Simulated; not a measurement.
Program: an electronic-structure code. Geometries: PBE0-D4/def2-TZVP. ΔE: electronic, gas phase. CBS: MP2 limit from def2 TZ/QZ plus the TZ coupled-cluster correction, frozen cores. This one scheme is used for every species. DFT in def2-TZVPP. def2 core potentials past Kr. For Ta outer-core shells are correlated without core-valence functions, which leaves a few kJ/mol of doubt a bond. Each species was taken in one conformer, which may not be the lowest.

Reaction (formal exchange of groups at a Ta–O bond): `[OH][Ta](=[S])([Cl])[Cl]` + CH₄ → `[CH3][Ta](=[S])([Cl])[Cl]` + H₂O

(1) Is it downhill or uphill in electronic energy at CCSD(T)/CBS, and by how much? (Best estimate.)

(2) What do these levels give: B97M-V, ωB97M-V, PBE, CAM-B3LYP, MP2/def2-QZVPP, HF/CBS(def2)? (Estimate.)

(3) What do rigid-rotor, harmonic-oscillator terms from PBE0-D4/def2-TZVP frequencies (298.15 K, 1 bar) make of the CCSD(T)/CBS value? (Best estimate.)

Largest T1 diagnostic among the species: 0.020.

## Answers

(1) The calculation gave: Uphill: ΔE = +151.6 kJ/mol.

(2) The program gave: B97M-V 168.6, ωB97M-V 160.6, PBE 160.9, CAM-B3LYP 171.5, MP2/def2-QZVPP 151.6, HF/CBS(def2) 168.7 kJ/mol.

(3) Computed: ΔZPE = -4.5 kJ/mol, ΔH = +149.0 kJ/mol, ΔS = 18 J/(mol·K), ΔG = +143.7 kJ/mol.

Leaving LDA and LC-ωPBE aside and taking each functional with its dispersion term where it has one, the values, not all of them listed here, spread over 13.3 kJ/mol, from HSE06-D4 to CAM-B3LYP-D4. From r2SCAN to r2SCAN0 (25 % exact exchange), in def2-TZVPP and without D4, ΔE moves by −4.3 kJ/mol. In def2-TZVPP, CCSD(T) changes the Hartree–Fock value by −14.9 kJ/mol (the triples alone add +0.1 kJ/mol) and MP2 by −15.9 kJ/mol.

Wall-clock times of runs on species here (3 to 8 atoms): PBE0-D4/def2-TZVPP single point (4 runs), 0.2 to 5.5 s each on 2 to 4 threads; LC-wPBE/def2-TZVPP single point, 2.7 s on 4 threads; PBE0-D4/def2-TZVP relaxation (4 runs), 0.8 to 30 s each on 2 to 4 threads; CCSD(T)/def2-TZVPP single point (4 runs), 0.3 s to 5.4 min each on 2 to 4 threads. They ran on AMD EPYC 7B13 or Arm Neoverse V1 (where recorded). Some hosts were shared with other jobs. The program was a development build.
